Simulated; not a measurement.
`BB(C)F` + `NC(=O)S` → `BNC(=O)S` + `CBF`  (cleavage of the B–B bond)

Computed with an electronic-structure code on PBE0-D4/def2-TZVP structures; ΔE is electronic, products minus reactants. CCSD(T)/CBS is the MP2 limit (def2-TZVPP, def2-QZVPP) plus CCSD(T) − MP2 in def2-TZVPP, frozen cores. This one scheme is used for every species. Functionals use def2-TZVPP. One conformer a species, not always the lowest.

`BB(C)F`:

Z-matrix (Å, degrees):
```
C
B 1 1.566
H 1 1.091 2 114.9
H 1 1.097 2 108.4 3 -120.7
H 1 1.095 2 110.2 3 123.3
F 2 1.340 1 116.6 3 -172.8
B 2 1.680 1 123.7 3 7.8
H 7 1.199 2 121.8 1 -89.4
H 7 1.199 2 122.1 1 87.0
```

`NC(=O)S`:

Cartesian coordinates in Å:
```
N -0.234 -0.291 0.829
C -0.516 0.054 -0.453
O -1.622 0.073 -0.923
S 0.880 0.472 -1.498
H 0.650 -0.075 1.248
H -1.028 -0.410 1.437
H 1.870 0.178 -0.639
```

`BNC(=O)S`:

Cartesian coordinates in Å:
```
B 0.647 -1.164 -1.082
N -0.286 -0.431 -0.318
C 0.016 0.633 0.527
O 1.111 1.072 0.712
S -1.457 1.274 1.316
H 0.215 -2.048 -1.756
H 1.799 -0.879 -1.028
H -1.266 -0.670 -0.360
H -0.780 2.214 1.990
```

`CBF`:

```xyz
7

C     0.591    0.091   -0.340
B    -0.742   -0.107    0.432
F    -1.570   -1.091    0.107
H     0.751   -0.632   -1.142
H     1.433    0.041    0.359
H     0.628    1.103   -0.759
H    -1.091    0.595    1.343
```

```csv
level,ΔE (eV)
BLYP,-1.56
HF/def2-QZVPP,-1.57
MP2/def2-QZVPP,-1.67
SCS-MP2/def2-QZVPP,-1.65
```

**Question.** What does CCSD(T)/CBS give? (Estimate.)

**Answer.** The program gave: -1.60 eV. The listed levels differ from it by 0.04, 0.03, -0.07, -0.05 eV.

Largest T1 diagnostic among the species: 0.016.

Leaving LDA and LC-ωPBE aside and taking each functional with its dispersion term where it has one, the values, not all of them listed here, spread over 0.11 eV, from B2PLYP to B97M-V. LDA lies −0.09 eV from PBE without D4. In def2-TZVPP, CCSD(T) changes the Hartree–Fock value by −0.06 eV (the triples alone add −0.03 eV) and MP2 changes it by −0.12 eV.

CCSD(T)/CBS has its own doubt, a few kJ/mol and more with outer-core shells, so smaller differences from it don't rank the levels.

Wall-clock times of runs on species here (7 to 9 atoms): LC-wPBE/def2-TZVPP single point (4 runs), 1.8 to 2 s each on 2 threads; PBE0-D4/def2-TZVPP single point (4 runs), 1.7 to 2.2 s each on 2 threads; CCSD(T)/def2-QZVPP single point, 14 s on one NVIDIA H100 GPU, with 2 threads; MP2/def2-QZVPP single point (3 runs), 11 to 16 s each on 2 threads; CCSD(T)/def2-TZVPP single point (4 runs), 12 to 64 s each on 2 threads; PBE0-D4/def2-TZVP vibrational analysis (4 runs), 48 s to 1.7 min each on 2 threads. They ran on various AMD EPYC, Arm Neoverse and Intel Xeon processors. The hosts and some GPUs were shared, so the times are rough. The program was a development build.
